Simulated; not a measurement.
cis-Ni(OH)2(en)2 (C4H18N4NiO2). The state is a triplet with charge 0. Geometry PBE-D4/def2-SVP, basis def2-TZVP.

| run | HOMO (eV) | LUMO (eV) |
| --- | --- | --- |
| A | -5.04 | 0.23 |
| B | -3.62 | -0.45 |
| C | -3.50 | -0.54 |
| D | -2.94 | -1.26 |

Single mean-field runs in def2-TZVP are fitted with def2-universal-jkfit. Another isomer (triplet) lies 0.10 eV lower at PBE0-D4/def2-TZVP; other spin states weren't run for this one.

HOMO and LUMO are taken over both spins.

Question: The runs used B97M-V, PBE, PBE0, r2SCAN. Estimate which is which.

Answer: A PBE0 (25 % exact exchange); B B97M-V (0 % exact exchange); C r2SCAN (0 % exact exchange); D PBE (0 % exact exchange). Exact exchange lowers occupied and raises empty levels; among semilocal functionals meta-GGAs tend to open the gap a little, and such runs are hard to tell apart. The gap grows from 1.68 eV (PBE) to 5.27 eV (PBE0).

Timing: 4 timed runs behind this (inputs of 29 atoms) took 3.8 to 6.5 s of wall time each, on one NVIDIA H100 GPU, with 2 threads of AMD EPYC 7R13. The hosts and some GPUs were shared, and the program was a development build.
